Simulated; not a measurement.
Reactions of `CCOC(F)F`.

Calculated with an electronic-structure code (gas phase, PBE0-D4/def2-TZVP geometries, no zero-point term in ΔE). CCSD(T)/CBS is the MP2 limit (def2-TZVPP, def2-QZVPP) plus CCSD(T) − MP2 in def2-TZVPP, frozen cores. This one scheme is used for every species. DFT in def2-TZVPP. For K outer-core shells are correlated without core-valence functions, which leaves a few kJ/mol of doubt a bond. Scalar relativity is left out up to krypton. Each species was taken in one conformer, which may not be the lowest. Close contacts that the SMILES don't draw, and that count in the energies: O···B 1.68 Å in `BCO`.

| reaction | HF/CBS(def2) (kcal/mol) | r2SCAN-D4 (kcal/mol) | CCSD(T)/CBS(def2) (kcal/mol) |
| --- | --- | --- | --- |
| `CCOC(F)F` + `OB(Cl)Cl` → `CCOB(Cl)Cl` + `OC(F)F` | 0.2 | -0.6 | -1.0 |
| `CCOC(F)F` + `CCCC(C)(C)C` → `CCCCCC(C)(C)C` + `OC(F)F` | -4.1 | -7.5 | -9.0 |
| `CCOC(F)F` + `BCO` → `BCOC(F)F` + `CCO` | -5.6 | 2.3 | 1.4 |
| `CCOC(F)F` + `[SH][K]` → `C[S][K]` + `COC(F)F` | 13.9 | 13.1 | 13.2 |
| `CCOC(F)F` + `OC[SiH2]O` → `COC[SiH2]O` + `COC(F)F` | 11.9 | 12.3 | 13.1 |
| `CCOC(F)F` + CH₃OH → `COC(F)F` + `CCO` | 0.4 | 0.1 | 0.3 |

Largest T1 diagnostic: 0.012, for `BCOC(F)F`.

Wall times of runs on species here: PBE0-D4/def2-TZVP vibrational analysis (12 runs), 9.5 s to 3.2 min each. They ran on 2 to 4 threads of various AMD EPYC and Arm Neoverse processors (where recorded), plus one NVIDIA H100 GPU for one of the runs. Some shared hosts and GPUs; development build.
